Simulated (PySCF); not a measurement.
These compounds are isomers of formula C5H4O3.

A. 2-furoic acid (O=C(O)c1ccco1)
B. SMILES O1C(C=O)=COC=C1
C. `O=COC1=CC(=O)C1`
D. `C1=CC(C(=O)O)=CO1`

Spectrum 1. 1H NMR (300 MHz, computed): δ 8.29 (s, 1H), 5.99 (s, 1H), 3.43 (s, 2H). 13C{1H} NMR (computed): δ 184.7 (C), 178.4 (C), 161.5 (CH), 130.4 (CH), 53.7 (CH2).

Spectrum 2. 1H NMR (300 MHz, computed): δ 8.31 (m, 1H), 7.50 (m, 1H), 7.11 (m, 1H), 6.21 (br s, 1H). 13C{1H} NMR (computed): δ 167.5 (C), 155.9 (CH), 147.5 (CH), 125.1 (C), 119.0 (CH).

Spectrum 3. 1H NMR (300 MHz, computed): δ 7.79 (m, 1H), 7.63 (m, 1H), 6.84 (m, 1H), 6.17 (br s, 1H). 13C{1H} NMR (computed): δ 162.8 (C), 151.3 (CH), 150.0 (C), 129.6 (CH), 119.1 (CH).

Spectrum 4. 1H NMR (300 MHz, computed): δ 9.28 (s, 1H), 6.60 (s, 1H), 5.72 (d, 1H), 5.41 (d, 1H). 13C{1H} NMR (computed): δ 189.6 (CH), 147.1 (CH), 140.8 (C), 139.5 (CH), 131.6 (CH).

Theory: structure optimised with GFN2-xTB, shieldings: GIAO PBE0/pcSseg-1, in PySCF (one conformer, in vacuum, non-relativistic, fast rotation and ring inversion assumed for equivalent nuclei).

δ = σ(ref) − σ, references computed at the same level: 1H and 13C against TMS. Where no couplings were computed, multiplicities follow the n + 1 count of equivalent neighbours, and m marks all less simple cases (inequivalent or close neighbours, rings, F or P nearby). Acid and N–H amide carbonyl carbons lie up to 10 ppm further downfield in solution (hydrogen bonding). Shifts are as computed. Against solution values, carbons near 30 ppm lie about +3 ppm off and those near 130 ppm about +5 ppm. Of 1211 compounds with measured shifts, 218 miss one by over three times the rms of a fit or turn the order of signals round; such compounds aren't used in these exercises. OH and NH positions are gas-phase values without hydrogen bonding to other molecules.

Problem. Match each spectrum to its structure.

Solution. 1–C, 2–D, 3–A, 4–B.

- Spectrum 1 (C): 5 13C signals; δC 184.7 is a ketone carbonyl carbon; δC 178.4 is an alkene carbon bearing oxygen.
- Spectrum 2 (D): 5 13C signals; δC 167.5 is a carboxylic acid carbon; δH 8.31 is the hydrogen on an aromatic CH next to the ring oxygen.
- Spectrum 3 (A): 5 13C signals; δC 162.8 is a carboxylic acid carbon; δC 129.6 is an aromatic CH.
- Spectrum 4 (B): 5 13C signals; δC 189.6 is an aldehyde carbonyl carbon; δC 147.1 is an alkene carbon bearing oxygen.

Cost: 4 timed runs behind this (PBE0/pcSseg-1 NMR shielding; inputs of 12 atoms) needed 14 to 26 s of wall time each, on one thread of Intel Xeon Platinum 8259CL (where recorded). Some hosts were shared with other jobs.
